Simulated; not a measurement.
A nudged elastic band was laid between two geometries of C₂H₉BClN (14 atoms, charge 0, multiplicity 1).

Theory: RKS PBE0/def2-mTZVP.

| Quantity | Value |
| --- | --- |
| movable images | 5 |
| climbing image | yes |
| spring | 5.0 eV/Å² |
| optimiser | quadratic models (default) |
| start path | through a guess of the saddle point |
| force threshold | 0.03 eV/Å |
| iteration limit | 60 |
| end points | relaxed |

Initial state:

```xyz
14
Properties=species:S:1:pos:R:3
B 0.005 -0.350 0.374
C 0.043 0.451 1.757
H -0.840 0.288 2.386
H 0.929 0.209 2.359
H 0.088 1.526 1.565
C 1.271 -0.199 -0.588
H 1.210 -0.808 -1.497
H 1.367 0.838 -0.921
H 2.215 -0.449 -0.084
Cl -1.624 -0.040 -0.564
N -0.158 -1.944 0.731
H -0.272 -2.484 -0.125
H 0.648 -2.307 1.236
H -0.990 -2.095 1.298
```

Final state:

```xyz
14
Properties=species:S:1:pos:R:3
B 0.029 -1.054 -0.824
C -0.159 0.544 2.884
H -0.611 0.615 3.873
H 0.899 0.803 2.950
H -0.661 1.233 2.206
C 1.425 -0.354 -0.888
H 2.241 -0.985 -0.525
H 1.663 -0.052 -1.913
H 1.424 0.565 -0.295
Cl -1.422 -0.165 -1.400
N -0.174 -2.341 -0.341
H -1.079 -2.785 -0.306
H 0.579 -2.917 -0.001
H -0.262 -0.473 2.507
```

Which bonds break or form, and what moves?

Bonds broken: B1–C2, N11–H14. Bonds formed: C2–H14. C2H9BClN becomes CH4 + CH5BClN.

Give the energies along the band, and the barrier.

The run converged. The highest image is number 4 of 0 to 6, 2.07 eV above the first end and 2.44 eV above the last; the last end lies 0.36 eV below the first. The profile has 2 maxima (images 1, 4) with wells between them (image 2): this band takes more than one step, which may be the mechanism or a detour left from its start path. Neighbouring images differ by up to 2.3 eV, so the band resolves the path poorly. A vibrational analysis at the climbing image gives one clearly imaginary mode, 1477i cm⁻¹: a first-order saddle point. The orbitals stay closed-shell, which can raise the energy where a bond breaks towards radicals; this wasn't checked here.

| image | path coordinate (Å) | energy (eV) | B1–C2 (Å) | N11–H14 (Å) | C2–H14 (Å) |
| --- | --- | --- | --- | --- | --- |
| 0 | 0.00 | 0.00 | 1.60 | 1.02 | 2.79 |
| 1 | 1.39 | 0.10 | 1.60 | 1.02 | 2.78 |
| 2 | 2.78 | 0.03 | 1.60 | 1.02 | 2.84 |
| 3 | 4.17 | 0.07 | 1.60 | 1.02 | 2.54 |
| 4 | 5.56 | 2.07 | 1.85 | 1.35 | 1.36 |
| 5 | 7.38 | -0.27 | 3.23 | 2.55 | 1.09 |
| 6 | 9.21 | -0.36 | 4.04 | 3.41 | 1.09 |

What is the geometry of the highest image?


```xyz
14
Properties=species:S:1:pos:R:3:forces:R:3
B -0.042 -0.485 0.177 0.01 0.01 0.03
C 0.024 0.111 1.931 0.00 0.00 0.00
H -0.872 0.073 2.557 0.00 0.00 0.00
H 0.916 -0.097 2.528 0.00 0.00 0.01
H 0.110 1.138 1.582 0.00 0.00 0.01
C 1.342 -0.126 -0.496 0.00 -0.01 -0.01
H 2.193 -0.580 0.024 0.00 0.00 0.00
H 1.357 -0.495 -1.527 0.00 0.00 0.00
H 1.524 0.950 -0.539 -0.01 0.00 0.00
Cl -1.550 0.304 -0.533 -0.02 0.00 -0.02
N -0.261 -2.008 0.424 0.02 0.02 0.00
H -1.192 -2.365 0.263 0.00 0.00 0.00
H 0.453 -2.633 0.075 -0.01 -0.01 0.00
H -0.112 -1.153 1.461 0.00 0.00 0.00
```

The band took 29 iterations and of the order of 19 core-minutes.

The run took 5.1 min on 4 threads of Arm Neoverse V1 (shared host), peak memory 0.31 GiB.
